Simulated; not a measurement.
Single points on AlH2(OiPr) (C3H9AlO).

```yaml
crystal:
  periodic: [false, false, false]
  atoms:
    - {symbol: Al, position_ang: [0.868656, 1.745323, -1.357679]}
    - {symbol: H, position_ang: [2.180251, 2.525614, -1.772358]}
    - {symbol: H, position_ang: [-0.574154, 2.073767, -1.941709]}
    - {symbol: O, position_ang: [1.095009, 0.506333, -0.214215]}
    - {symbol: C, position_ang: [0.364600, -0.469928, 0.495057]}
    - {symbol: C, position_ang: [-0.264670, -1.469118, -0.469128]}
    - {symbol: C, position_ang: [-0.671857, 0.188415, 1.398176]}
    - {symbol: H, position_ang: [1.089284, -1.011716, 1.134385]}
    - {symbol: H, position_ang: [-1.014430, -0.968068, -1.105835]}
    - {symbol: H, position_ang: [-0.768137, -2.285672, 0.072691]}
    - {symbol: H, position_ang: [0.505783, -1.911378, -1.119657]}
    - {symbol: H, position_ang: [-0.189378, 0.917307, 2.067603]}
    - {symbol: H, position_ang: [-1.428568, 0.716653, 0.792861]}
    - {symbol: H, position_ang: [-1.192378, -0.557523, 2.019808]}
basis:
  gaussian: {orbitals: def2-TZVP, initial_orbitals: start.molden}
hamiltonian: {xc: pbe}
correlation: {method: rpa}
scf: {omitted_lower_state_checks: [starts]}
```

The file start.molden holds the orbitals of an earlier run on this structure, at another level or in another basis.

```sh
$ dft run in.yaml --threads 2 --pin off --events-out ev --progress --plain --max-ram 22528MiB --backend cpu
```

Shortened log:

```
Functional definition: PBE
  name "PBE"
  cite "Perdew, Burke & Ernzerhof, Phys. Rev. Lett. 77, 3865 (1996) doi:10.1103/PhysRevLett.77.3865"
  parent pbe
  parameter kappa = 0.804
  parameter beta = 0.06672455060314922
  exchange = pbe_x(kappa = kappa, mu = beta*pi^2/3)
  correlation = pbe_c(beta = beta)
these checks for a lower state are left out or cut short: starts
1479 factors; integrals over basis functions are off by at most 9.5e-4 eV
mean field evaluation 1: about -11894.2388 eV, gradient 1.1e1 eV
mean field evaluation 2: about -11894.3560 eV, gradient 1.3e-1 eV
mean field evaluation 4: about -11894.3478 eV, gradient 3.9e-4 eV
mean field evaluation 8: about -11894.3478 eV, gradient 2.8e-6 eV
mean field -11894.34780991 eV, -437.1092197357 hartree, gradient 2.8e-6 eV, S^2 0.000000; 0 other end points of the search recorded, 0 dependent functions left out
9 core orbitals not correlated: weight in the atoms' cores, before any rotation towards them, 1.000 or more for the frozen orbitals, at most 0.000 for the correlated occupied ones
reference -11855.69494111 eV, -435.6887530072 hartree; 15, 15 occupied and 191, 191 virtual orbitals, 1479 factors
Total energy: -11893.32147596 eV, -437.0715026586 hartree
Checks for a lower state left out: starts
```

Hardware: 2 threads of AMD EPYC 7R13 on a shared host. Wall time 6.5 s.

Geometry: r2SCAN-D4/def2-SVP.

Correlated methods freeze 9 core orbitals.
